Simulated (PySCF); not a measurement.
Geometry:
```csv
atom,x (Å),y (Å),z (Å)
In1,0.931,-0.011,0.680
C2,0.503,-0.044,2.797
H3,-0.581,0.044,2.954
H4,1.006,0.787,3.313
H5,0.850,-0.986,3.248
C6,2.777,0.024,-0.443
H7,2.554,-0.053,-1.516
H8,3.433,-0.811,-0.155
H9,3.321,0.964,-0.261
N10,-0.674,1.126,-0.441
C11,-1.174,2.416,-0.802
C12,-1.225,0.008,-0.856
N13,-0.671,-1.122,-0.473
C14,-1.183,-2.400,-0.858
H15,-1.456,3.008,0.088
H16,-2.069,2.345,-1.446
H17,-0.420,3.007,-1.352
H18,-2.125,0.016,-1.505
H19,-0.438,-2.985,-1.426
H20,-2.083,-2.309,-1.495
H21,-1.463,-3.009,0.020
```

scalar relativity only through the core potential, one averaged value for each set of equivalent atoms, gas phase, a single conformation. PBE0-D3(BJ)/def2-SVP structure; shieldings: GIAO KT2/pcSseg-1 (def2-TZVP on In); PySCF 2.14.

Scale: ¹³C (σref 183.22), ¹H (σref 31.18) vs TMS; ¹⁵N (σref 264.30) vs NH3 (reference shieldings calculated alike).

| atoms | nucleus | count | δ (ppm) |
| --- | --- | --- | --- |
| C12 | ¹³C | 1 | 157.5 |
| C2/C6 | ¹³C | 2 | ? |
| H3/H4/H5/H7/H8/H9 | ¹H | 6 | ? |
| H15/H16/H17/H19/H20/H21 | ¹H | 6 | 2.95 |
| H18 | ¹H | 1 | 6.94 |
| C11/C14 | ¹³C | 2 | 39.2 |
| N10/N13 | ¹⁵N | 2 | 153.4 |

Question: Fill in the missing shifts.

Answer: 
- C2/C6: -6.6 ppm, carbon bonded to In, 3 H
- H3/H4/H5/H7/H8/H9: 0.03 ppm, hydrogen on a carbon bonded to In

In is described by an effective core potential, so it has no shielding of its own here; spin–orbit effects on the atoms bonded to it, which can be large, are absent, and the values of these neighbours are rough. Shifts are as computed, not scaled to solution data. Of 1211 compounds with measured shifts, 218 miss one by over three times the rms of a fit or turn the order of signals round; such compounds aren't used in these exercises. Experimental scales use liquid or dissolved standards, which lie at an offset from isolated NH3 (liquid NH3: subtract about 20 ppm). Unscaled 15N shifts of sp2 nitrogen come out 20 to 40 ppm too high even then.

Time and hardware: the KT2/pcSseg-1 In:def2-TZVP NMR shielding run behind this (21 atoms in its input) needed 3.6 min on one thread of AMD EPYC, with a peak memory of 1 GiB. The host was shared, so the time is rough.
